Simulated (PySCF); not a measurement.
Several species in one continuum solvent.

Computed with PySCF at CAM-B3LYP/def2-SVPD, non-relativistic, each on one gas-phase PBE0-D3(BJ)/def2-SVP geometry that isn't relaxed in the solvent. The solvent is an IEF-PCM continuum (van der Waals radii × 1.2). The model holds no explicit solvent molecules, cavitation or dispersion. Spin–orbit coupling is left out although an atom past zinc is present.

Question: Order them by E(solvent) − E(gas) in chloroform (ε = 4.711), most negative first (kcal/mol).
A. `Brc1cccnc1` (3-bromopyridine)
B. `[O:1]=[C:2]([F:3])[c:4]1[cH:5][cH:6][c:7]([OH:8])[cH:9][cH:10]1` with O1–C2–C4–C5 180°, C6–C7–O8–H 180°
C. `[O:1]=[C:2]1[CH2:3][CH2:4][O:5][CH2:6][CH2:7]1` with O1–C2–C3–C4 -132°, C2–C3–C4–O5 -53°, C3–C4–O5–C6 62°, C4–O5–C6–C7 -62°
D. `[F:1][C@@H:2]1[CH2:3][CH2:4][CH2:5][O:6][CH2:7][C@H:8]1[F:9]` with F1–C2–C3–C4 155°, C2–C3–C4–C5 67°, C3–C4–C5–O6 -55°, C4–C5–O6–C7 80°
E. 1,3,4-oxdiazole (`c1nnco1`)
F. `[CH3:1][C@H:2]([SiH3:3])[CH2:4][SiH3:5]` with C1–C2–C4–Si5 -61°
G. `[CH3:1][O:2][CH2:3][O:4][CH2:5][C:6]([F:7])([F:8])[F:9]` with C1–O2–C3–O4 67°, O2–C3–O4–C5 69°, C3–O4–C5–C6 96°

Answer: B (-6.4), E (-5.7), C (-5.5), D (-5.3), G (-3.8), A (-3.2), F (-0.7).

| SMILES | charge | ΔE (kcal/mol) | polarisation term (kcal/mol) | HOMO shift (eV) | dipole gas (D) | dipole solvent (D) | atoms | lowest singlet, gas (eV) | lowest singlet, solvent (eV) |
| --- | --- | --- | --- | --- | --- | --- | --- | --- | --- |
| O=C(F)c1ccc(O)cc1 | 0 | -6.4 | -7.3 | +0.18 | 4.41 | 5.40 | 15 | 5.08 | 5.03 |
| c1nnco1 | 0 | -5.7 | -6.7 | -0.13 | 3.26 | 4.03 | 7 | 6.01 | 6.31 |
| O=C1CCOCC1 | 0 | -5.5 | -6.2 | -0.05 | 1.94 | 2.36 | 15 | 4.34 | 4.45 |
| F[C@@H]1CCCOC[C@H]1F | 0 | -5.3 | -5.9 | +0.16 | 3.73 | 4.49 | 19 | 7.50 | 7.54 |
| COCOCC(F)(F)F | 0 | -3.8 | -4.1 | +0.18 | 2.48 | 2.79 | 16 | 7.93 | 7.93 |
| Brc1cccnc1 | 0 | -3.2 | -3.6 | +0.05 | 2.08 | 2.66 | 11 | 5.00 | 5.13 |
| C[C@H]([SiH3])C[SiH3] | 0 | -0.7 | -0.8 | +0.17 | 0.17 | 0.18 | 17 | 7.19 | 7.19 |

Over the 7 neutral species the correlation coefficient of ΔE with the squared gas-phase dipole is -0.78. The polarisation term is half the interaction of the solute with the induced surface charges. Singlets are vertical TDDFT energies (frozen core, non-equilibrium response), the lowest in each medium.

Cost: 14 timed runs behind this (TDDFT CAM-B3LYP/def2-SVPD; inputs of 7 to 19 atoms) needed 20 s to 3.2 min of wall time each (median 94 s), on one thread of Arm Neoverse V1 (where recorded). Some hosts were shared with other jobs.
